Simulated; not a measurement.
Ag(CO)(SMe) (C₂H₃AgOS). Total charge 0; singlet. Geometry PBE0-D4/def2-SVP, basis def2-TZVP.

```json
{"run": "A", "HOMO (eV)": "-5.89", "LUMO (eV)": "-2.33"}
{"run": "B", "HOMO (eV)": "-5.77", "LUMO (eV)": "-2.42"}
{"run": "C", "HOMO (eV)": "-7.78", "LUMO (eV)": "-0.43"}
{"run": "D", "HOMO (eV)": "-4.91", "LUMO (eV)": "-3.26"}
{"run": "E", "HOMO (eV)": "-4.77", "LUMO (eV)": "-3.15"}
{"run": "F", "HOMO (eV)": "-5.61", "LUMO (eV)": "-2.65"}
```

In the def2 sets Ag takes a core potential; there is no spin–orbit coupling. B3LYP takes the VWN-RPA correlation.

The runs used B3LYP, BLYP, PBE, PBE0, r2SCAN0, ωB97M-V. Estimate which is which.

A r2SCAN0 (25 % exact exchange); B PBE0 (25 % exact exchange); C ωB97M-V (range-separated); D PBE (0 % exact exchange); E BLYP (0 % exact exchange); F B3LYP (20 % exact exchange). Exact exchange lowers occupied and raises empty levels; among semilocal functionals meta-GGAs tend to open the gap a little, and such runs are hard to tell apart. The gap grows from 1.62 eV (BLYP) to 7.35 eV (ωB97M-V).

Time and hardware: 6 timed runs behind this (inputs of 8 atoms) needed 1.8 to 8 s of wall time each (median 2.3 s), on 4 threads of Arm Neoverse V2. For example: PBE0-D4/def2-TZVP single point, 2.3 s; wB97M-V/def2-TZVP single point, 8 s. This isn't a like-for-like benchmark. The hosts were shared with other jobs. The program was a development build.
